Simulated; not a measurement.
Values are calculated unless marked as measured or tabulated.
Correlation energies from several functionals, in hartree. Species: Lr+ [Rn] 5f14 7s2; Cm3+ [Rn] 5f7; Bi [Hg] 6p3. Code: a radial shooting solver on a logarithmic mesh with Libxc functionals. Model: non-relativistic Kohn-Sham, r2SCAN, spin-polarised, spherical densities, point nucleus; meta-GGA in the generalised Kohn-Sham scheme. Every spin shell is full or empty, so the densities are truly spherical. Functionals are evaluated on that one density, not self-consistently.

functional	Lr+	Cm3+	Bi
PW92	-11.049	-10.022	-8.6281
VWN5	-11.092	-10.062	-8.6633
PZ	-11.064	-10.026	-8.6343
Wigner	-5.5403	-4.9807	-4.4162
Chachiyo	-10.939	-9.9123	-8.5336
PBE	-6.6585	-5.9773	-5.0937
PBEsol	-7.4090	-6.6649	-5.6986
LYP	-5.6806	-5.1383	-4.4763
OP (B88)	-5.5958	-5.0627	-4.3852
TPSS	-6.6560	-5.9743	-5.0894
SCAN	-6.7278	-6.0225	-5.1196
r2SCAN	-6.7312	-6.0325	-5.1371
B95	-8.3360	-7.4820	-6.3087
Tao-Mo	-6.5401	-5.8630	-4.9783

Timing: 3 timed runs behind this took 0.32 to 0.35 s of wall time each, on one thread (processor not recorded).
